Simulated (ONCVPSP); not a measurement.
## Cutoff test, Es, ONCV

```
Element                 : einsteinium
Generator               : ONCVPSP 4.0.1
Type                    : optimised norm-conserving Vanderbilt (ONCV)
Functional              : PBE
Relativity              : scalar-relativistic
Frozen core             : [Xe] 4f14
Valence charge          : 31
Reference configuration : 5d10 5f11 6s2 6p6 7s2
Partial waves           : 6s+7s: rc 2.00 bohr, ncon 4, nbas 8, qcut 6.5 1/bohr, 2 projectors; 6p: rc 2.30 bohr, ncon 3, nbas 6, qcut 4.6 1/bohr, 1 projector; 5d: rc 1.15 bohr, ncon 3, nbas 7, qcut 12.4 1/bohr, 2 projectors, debl 0.6 Ha; 5f: rc 1.25 bohr, ncon 4, nbas 8, qcut 15.2 1/bohr, 2 projectors, debl 3.5 Ha
Local potential         : polynomial inside 1.00 bohr (lpopt 5, dvloc0 3 Ha)
Core correction         : Teter function fitted to the true core (icmod 2), fcfact 0.2
```

In the d channel the program set the typed energies aside and used -4.831, 0.250 Ha.

**Question.** For each optimised wave give the share of its norm inside rc, the residual kinetic energy above qcut (Ha) and the cutoffs (Ha) for errors of 10, 1, 0.1 and 0.01 mHa per electron.

**Answer.**

| wave | norm inside rc | residual KE | 10 mHa | 1 mHa | 0.1 mHa | 0.01 mHa |
| --- | --- | --- | --- | --- | --- | --- |
| 6s | 0.947 | 1.3e-06 | 11.4 | 14.8 | 17.3 | 19.4 |
| 7s | 0.051 | 1.1e-06 | 8.6 | 13.2 | 16.4 | 19.0 |
| 6p | 0.880 | 1.1e-05 | 4.8 | 6.3 | 7.4 | 12.0 |
| 5d | 0.925 | 1.2e-06 | 48.7 | 58.0 | 65.6 | 71.5 |
| d projector 2 | 0.054 | 3.8e-07 | 41.4 | 52.4 | 61.2 | 68.5 |
| 5f | 0.666 | 3.0e-07 | 64.6 | 78.3 | 89.5 | 98.6 |
| f projector 2 | 0.064 | 5.2e-08 | 59.6 | 75.4 | 88.3 | 98.7 |

The occupied waves need 78 Ha and 89 Ha for 1 and 0.1 mHa. Note: ghosts flagged at negative energy: s at -301.9 eV, p at -116.0 eV; no localised positive-energy state flagged. A true bound ghost makes a file unfit for plane-wave use.

The ONCVPSP run behind this took 6 s (wall time) on one thread (processor not recorded).
